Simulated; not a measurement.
Starting geometry of a relaxation: Trisilylamine (intended: SMILES [SiH3]N([SiH3])[SiH3]), positions of N2 and Si3 exchanged.

```xyz
13

Si     0.2923     1.6477     0.4649
N     -1.6049    -0.5060    -0.4441
Si     0.0269     0.0345    -0.1442
Si     1.3155    -1.1374    -0.0433
H     -0.6641     2.5291    -0.1999
H      0.0971     1.6993     1.9168
H      1.6657     2.0192     0.1331
H     -2.3371     0.6148    -1.0296
H     -1.5286    -1.6262    -1.3780
H     -2.2475    -0.9312     0.8047
H      1.3731    -1.7304     1.2977
H      1.0462    -2.1718    -1.0390
H      2.5657    -0.4417    -0.3392
```
Charge 0, spin multiplicity 1.

**Question.** Does this structure survive relaxation with PBE/def2-TZVP, restricted, and what comes out?

**Answer.** After 20 energy evaluations the energy has fallen by 1334.7 kJ/mol and it rearranges. Against the start: Newly counted as bonds: N2–H8 (1.46 → 1.02 Å), N2–H9 (1.46 → 1.02 Å), N2–H10 (1.47 → 1.03 Å). The end point (C1): probably a shallow saddle point (48i cm⁻¹; another run reaches a lower structure with the same bonds). The lowest imaginary mode moves mainly H7, H13, H6, H11, H5.
Followed downhill from there, the structure relaxes by a further 0.15 kJ/mol and now the bonds are those of the previous point (now against before: another conformation or arrangement). The end point (C1): minimum.

Final geometry:
```xyz
13

Si     0.2166     1.8384     0.3766
N     -1.6931    -0.5338    -0.4525
Si    -0.0222     0.2481    -1.3894
Si     1.4063    -1.2593    -0.2194
H     -0.4257     3.1738     0.1170
H     -0.4506     1.3275     1.6389
H      1.6481     2.1234     0.7278
H     -2.5229     0.0042    -0.7181
H     -1.8441    -1.5019    -0.7516
H     -1.6180    -0.5160     0.5721
H      1.2244    -1.3573     1.2777
H      1.2476    -2.6742    -0.7153
H      2.8357    -0.8763    -0.4642
```

Another start of this set ends 178.6 kJ/mol lower at this level (the intended structure, SMILES [SiH3]N([SiH3])[SiH3]; C3h). Bonds are judged by distance (1.2 times the sum of covalent radii, 1.32 for bridging hydrogen, 1.5 where pieces are held stiffly; atoms across a flat four-ring of two O, N, S or halogen bridges, and doubly bridged s-block atoms, are not joined).
